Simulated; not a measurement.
The boron ion B4+, 1 electrons, occupied as 2s1 (not the ground configuration).

Calculated with a radial shooting solver on a logarithmic mesh with Libxc functionals: non-relativistic Kohn-Sham, PBE, spin-polarised, spherical densities, point nucleus; open shells are filled with parallel spins first.

Energy parts (hartree):
part                    energy
total                 -3.16389
kinetic                3.15755
electron-nucleus      -6.28253
Hartree                0.38055
exchange-correlation  -0.41946

Orbitals (lengths in bohr, moments of r in powers of bohr; r(90%) holds 90 % of the orbital's charge):
orbital  occ.  eigenvalue (hartree)  <1/r>  <r^4>  <r^2>  r(90%)
2s up       1              -2.89966  1.257  4.387  1.638    1.80

The highest occupied level is 2s up at -78.904 eV. The electron density at the nucleus is 5.072 e/bohr^3.

Timing: the run behind this took 0.05 s of wall time on one thread (processor not recorded).
